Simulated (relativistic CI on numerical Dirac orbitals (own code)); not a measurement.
**Level scheme of No XXVI**

These numbers are calculated, not measured: Dirac-Coulomb-Breit CI, orbitals from a KLI potential per configuration, model QED (radiative potential, 1s self-energy scaled to tabulated hydrogen-like ionisation energies), unscaled Slater integrals (own radial code, finite nucleus).

CI space (outside the closed core [Kr] 4d10 4f14): 5s²5p⁶5d⁹, 5s²5p⁶5d⁸5f, 5s²5p⁵5d¹⁰, 5s²5p⁶5d⁸6s, 5s²5p⁶5d⁸5g, 5s5p⁶5d¹⁰, 5s²5p⁵5d⁹5f, 5s²5p⁶5d⁸6p, 5s²5p⁶5d⁷5f6s, 5s²5p⁶5d⁷6s6p, 5s²5p⁵5d⁹5g, 5s5p⁶5d⁹5f, 5s²5p⁶5d⁸6d, 5s²5p⁵5d⁹6s, 5s²5p⁶5d⁷6s², 5s²5p⁶5d⁶5f6s², 5s²5p⁶5d⁶5g6s², 5s²5p⁵5d⁷5f6s². Double excitations out of closed p, d and f shells are left out; levels of such configurations are missing from the list, as are those of other unlisted configurations, and high levels can miss mixing partners.

The lowest level is 5s²5p⁶5d⁹ ²D5/2, with 100 % of that term; Hund's rules for 5s²5p⁶5d⁹ give ²D with J = 5/2, in agreement.

```tsv
No.	Configuration	Term	J	E (cm⁻¹)	%	Next component (%)	jj configuration (%)
1	5s²5p⁶5d⁹	²D	5/2	0	100		5d5/2^5 (100)
2	5s²5p⁶5d⁹	²D	3/2	160252	100		5d3/2^3 5d5/2^6 (100)
3	5s²5p⁵5d¹⁰	²P°	3/2	1207561	66	22 5s²5p⁶5d⁸5f ²P°	5p3/2^3 (66)
4	5d⁸(3F)5f	⁴F°	5/2	1237192	29	27 ⁴D°	5d5/2^4 5f5/2 (99)
5	5d⁸(3F)5f	⁴F°	7/2	1244651	47	18 ⁴D°	5d5/2^4 5f5/2 (88)
6	5d⁸(3F)5f	⁴D°	3/2	1252352	26	23 ⁴P°	5d5/2^4 5f5/2 (74)
7	5d⁸(3F)5f	²I°	13/2	1260491	40	36 ⁴I°	5d5/2^4 5f5/2 (99)
8	5d⁸(3F)5f	⁴G°	9/2	1261886	36	32 ⁴F°	5d5/2^4 5f5/2 (83)
9	5d⁸(1D)5f	²F°	5/2	1262660	37	20 ⁴D°	5d5/2^4 5f5/2 (87)
10	5d⁸(3F)5f	⁴H°	11/2	1270371	41	22 ²H°	5d5/2^4 5f5/2 (90)
11	5d⁸(3F)5f	⁴D°	7/2	1279967	27	26 ²G°	5d5/2^4 5f5/2 (79)
12	5d⁸(3F)6s	⁴F	9/2	1281664	87	12 ²G	5d5/2^4 6s (99)
13	5d⁸(3F)5f	⁴I°	15/2	1282136	85	15 ²K°	5d5/2^4 5f7/2 (99)
14	5d⁸(1D)5f	²D°	3/2	1283916	49	18 ⁴F°	5d5/2^4 5f5/2 (90)
15	5d⁸(1G)5f	²P°	1/2	1285827	45	30 ²S°	5d5/2^4 5f7/2 (98)
16	5d⁸(3F)5f	²G°	9/2	1288985	48	24 ⁴F°	5d5/2^4 5f7/2 (79)
17	5d⁸(3F)5f	⁴H°	13/2	1293468	69	28 ²I°	5d5/2^4 5f7/2 (98)
18	5d⁸(1D)5f	²H°	9/2	1295918	28	27 ²G°	5d5/2^4 5f5/2 (89)
19	5d⁸(3F)6s	²F	7/2	1296993	59	27 ⁴F	5d5/2^4 6s (99)
20	5d⁸(1D)5f	²P°	1/2	1301054	51	44 ⁴D°	5d5/2^4 5f5/2 (98)
21	5d⁸(1D)6s	²D	5/2	1305142	47	45 ⁴P	5d5/2^4 6s (100)
22	5d⁸(3F)5f	²F°	7/2	1306925	43	29 ²G°	5d5/2^4 5f7/2 (79)
23	5d⁸(1D)5f	²H°	11/2	1309404	46	41 ⁴G°	5d5/2^4 5f7/2 (91)
24	5d⁸(1D)6s	²D	3/2	1312354	51	30 ²P	5d5/2^4 6s (99)
25	5d⁸(1S)5f	²F°	5/2	1324936	34	26 ²D°	5d5/2^4 5f7/2 (52)
26	5d⁸(1D)5f	²G°	9/2	1328540	43	35 ⁴F°	5d5/2^4 5f7/2 (93)
27	5d⁸(3F)5f	⁴G°	11/2	1339933	48	41 ²H°	5d5/2^4 5f7/2 (97)
28	5d⁸(1D)5f	²P°	3/2	1343198	26	21 ⁴P°	5d5/2^4 5f7/2 (53)
29	5d⁸(3P)5f	²D°	3/2	1349990	33	31 ²P°	5d5/2^4 5f7/2 (92)
30	5d⁸(1S)5f	²F°	5/2	1350555	36	27 ²D°	5d5/2^4 5f5/2 (53)
31	5d⁸(1S)6s	²S	1/2	1352193	48	39 ⁴P	5d5/2^4 6s (98)
32	5d⁸(3F)5f	⁴G°	7/2	1359035	36	23 ²G°	5d5/2^4 5f7/2 (49)
33	5d⁸(3F)5f	⁴F°	5/2	1364201	28	20 ²F°	5d5/2^4 5f7/2 (53)
34	5d⁸(1S)5f	²F°	7/2	1378171	44	27 ⁴D°	5d5/2^4 5f7/2 (95)
35	5d⁸(3P)5f	⁴F°	3/2	1386736	78	15 ²D°	5d3/2^3 5d5/2^5 5f5/2 (95)
36	5d⁸(3F)5f	⁴D°	1/2	1400659	47	27 ⁴P°	5d3/2^3 5d5/2^5 5f5/2 (94)
37	5d⁸(3P)5f	⁴F°	5/2	1403881	39	24 ⁴G°	5d3/2^3 5d5/2^5 5f5/2 (88)
38	5d⁸(3F)5f	⁴I°	11/2	1413775	62	23 ²I°	5d3/2^3 5d5/2^5 5f5/2 (96)
39	5d⁸(3F)5f	⁴D°	3/2	1413940	41	29 ²P°	5d3/2^3 5d5/2^5 5f5/2 (91)
40	5d⁸(3F)5f	⁴H°	9/2	1415966	42	36 ²G°	5d3/2^3 5d5/2^5 5f5/2 (91)
41	5d⁸(3F)5f	⁴H°	7/2	1419875	31	21 ⁴G°	5d3/2^3 5d5/2^5 5f5/2 (93)
42	5d⁸(1G)5f	²K°	13/2	1428112	77	16 ⁴I°	5d3/2^3 5d5/2^5 5f5/2 (93)
43	5d⁸(3P)5f	⁴F°	9/2	1434161	31	31 ²G°	5d3/2^3 5d5/2^5 5f5/2 (50)
44	5d⁸(3F)5f	⁴P°	1/2	1434200	46	44 ⁴D°	5d3/2^3 5d5/2^5 5f7/2 (60)
45	5d⁸(1G)5f	²D°	5/2	1436572	47	25 ⁴F°	5d3/2^3 5d5/2^5 5f5/2 (88)
46	5d⁸(3P)5f	⁴G°	9/2	1438462	43	22 ²H°	5d3/2^3 5d5/2^5 5f5/2 (51)
47	5d⁸(3F)6s	⁴F	7/2	1440238	72	27 ²F	5d3/2^3 5d5/2^5 6s (99)
48	5d⁸(3F)6s	⁴F	5/2	1442379	71	22 ²F	5d3/2^3 5d5/2^5 6s (99)
49	5d⁸(3F)5f	²G°	7/2	1443418	31	25 ⁴D°	5d3/2^3 5d5/2^5 5f7/2 (57)
50	5d⁸(3F)5f	⁴I°	13/2	1444369	47	36 ²I°	5d3/2^3 5d5/2^5 5f7/2 (94)
51	5d⁸(1G)5f	²P°	1/2	1449719	36	36 ²S°	5d3/2^3 5d5/2^5 5f5/2 (52)
52	5d⁸(1G)5f	²F°	7/2	1450530	45	19 ²G°	5d3/2^3 5d5/2^5 5f7/2 (55)
53	5d⁸(1G)5f	²D°	3/2	1450888	35	33 ²P°	5d3/2^3 5d5/2^5 5f7/2 (93)
54	5d⁸(3F)5f	⁴H°	11/2	1452868	49	24 ⁴G°	5d3/2^3 5d5/2^5 5f7/2 (94)
55	5d⁸(3F)5f	²F°	5/2	1455772	30	28 ⁴P°	5d3/2^3 5d5/2^5 5f7/2 (81)
56	5d⁸(3P)5f	⁴D°	3/2	1459420	46	26 ⁴F°	5d3/2^3 5d5/2^5 5f5/2 (72)
57	5d⁸(1G)5f	²K°	15/2	1460863	85	15 ⁴I°	5d3/2^3 5d5/2^5 5f7/2 (99)
58	5d⁸(3P)6s	⁴P	3/2	1461255	68	18 ⁴F	5d3/2^3 5d5/2^5 6s (99)
59	5d⁸(3P)6s	⁴P	5/2	1462960	44	36 ²F	5d3/2^3 5d5/2^5 6s (100)
60	5d⁸(3P)5f	⁴D°	5/2	1466286	34	28 ⁴G°	5d3/2^3 5d5/2^5 5f5/2 (52)
61	5d⁸(3F)5f	²H°	9/2	1469669	31	17 ⁴F°	5d3/2^3 5d5/2^5 5f7/2 (72)
62	5d⁸(3P)5f	²G°	7/2	1469865	32	21 ⁴G°	5d3/2^3 5d5/2^5 5f7/2 (68)
63	5d⁸(3F)5f	²I°	11/2	1473683	49	31 ⁴G°	5d3/2^3 5d5/2^5 5f7/2 (81)
64	5d⁸(3P)6s	²P	3/2	1474252	57	23 ⁴P	5d3/2^3 5d5/2^5 6s (98)
65	5d⁸(1G)5f	²G°	7/2	1474375	33	30 ⁴G°	5d3/2^3 5d5/2^5 5f5/2 (76)
66	5d⁸(3P)5f	²F°	5/2	1474435	49	29 ⁴D°	5d3/2^3 5d5/2^5 5f7/2 (68)
67	5d⁸(1G)5f	²I°	11/2	1475438	54	32 ²H°	5d3/2^3 5d5/2^5 5f5/2 (78)
68	5d⁸(1G)6s	²G	9/2	1475527	87	13 ⁴F	5d3/2^3 5d5/2^5 6s (99)
69	5d⁸(1G)6s	²G	7/2	1478906	84	15 ²F	5d3/2^3 5d5/2^5 6s (99)
70	5d⁸(3P)6s	²P	1/2	1480613	68	32 ⁴P	5d3/2^3 5d5/2^5 6s (99)
```

Energies count from the lowest computed level; ° marks odd parity. Percentages are summed over parent terms; the parents shown are those of the largest component, closed shells are left out there. Filled j subshells are mostly left out of the jj labels.

The mean weight of the leading LS term, summed over parents, in these 70 levels is 49 %, and that of the leading jj configuration (from the same eigenvectors) 84 %, so jj coupling describes them better and the LS labels are nominal.

At this charge energies of transitions that change n are usually good to better than 1 %, and those within a shell (Δn = 0) to a few per cent.

LS names give the leading component of a level, which can be under half, so a name can repeat, a term be missing and a line seem to break the LS rules.

The calculation behind this needed 3.2 s of wall time on one thread of Intel Xeon Platinum 8375C (Ice Lake). The host was shared with other jobs.
